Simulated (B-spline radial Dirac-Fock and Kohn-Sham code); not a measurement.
## Binding energies of Ni²⁺

System: Ni²⁺, [Ar] 3d8, inside a Watson sphere of charge -2 and radius 2.7 Å (a model of the Madelung potential; inside it an electron's potential energy is raised by 10.7 eV); nuclear rms radius 3.7757 fm (A = 58).

Input file task.json (cfg lists n, l and occupation; rrms is the nuclear radius in fm):

```json
{"items": [{
  "Z": 28,
  "q": 2,
  "cfg": [[1, 0, 2], [2, 0, 2], [2, 1, 6], [3, 0, 2], [3, 1, 6], [3, 2, 8]],
  "A": 58,
  "rrms": 3.7757,
  "watson": [-2, 2.7],
  "do": ["binding"]
}]}
```

Launch: `python xray_run.py task.json out`

The computed values come from a radial atomic solver: relaxed Dirac-Fock hole states (ΔSCF) with Breit and QED corrections and a finite nucleus. Electron correlation is not included. Energies are counted from the vacuum level.

All terms are in eV, carry their sign (relaxation lowers the binding energy) and add up to the binding energy; ⟨r⟩ is the mean radius of the orbital in the initial state.

| subshell | −ε (Koopmans) | relaxation | Gaunt | retardation | self-energy | vacuum polarisation | binding energy | ⟨r⟩ (bohr) |
| --- | --- | --- | --- | --- | --- | --- | --- | --- |
| K (1s) | 8415.9 | -44.59 | -10.49 | 0.66 | -5.09 | 0.45 | 8356.8 | 0.054 |
| L1 (2s) | 1060.2 | -21.30 | -0.69 | 0.01 | -0.52 | 0.04 | 1037.7 | 0.243 |
| L2 (2p1/2) | 921.2 | -23.07 | -1.30 | 0.13 | 0.06 | 0.00 | 897.0 | 0.213 |
| L3 (2p3/2) | 903.5 | -22.80 | -0.90 | 0.15 | 0.02 | 0.00 | 879.9 | 0.216 |
| M1 (3s) | 144.9 | -5.08 | -0.07 | 0.00 | -0.08 | 0.01 | 139.7 | 0.741 |
| M2 (3p1/2) | 100.4 | -4.72 | -0.13 | 0.02 | 0.01 | 0.00 | 95.59 | 0.774 |
| M3 (3p3/2) | 98.06 | -4.58 | -0.08 | 0.02 | 0.00 | 0.00 | 93.42 | 0.784 |
| M4,5 (3d) | 27.37 | -3.54 | 0.01 | 0.00 | 0.00 | 0.00 | 23.84 | 0.952 |

For the deepest level, K (1s), the Breit terms make up -0.118 % of the binding energy, QED -0.055 % and orbital relaxation -0.534 %.

Spin-orbit splittings: 2p 17.10 eV, 3p 2.17 eV.
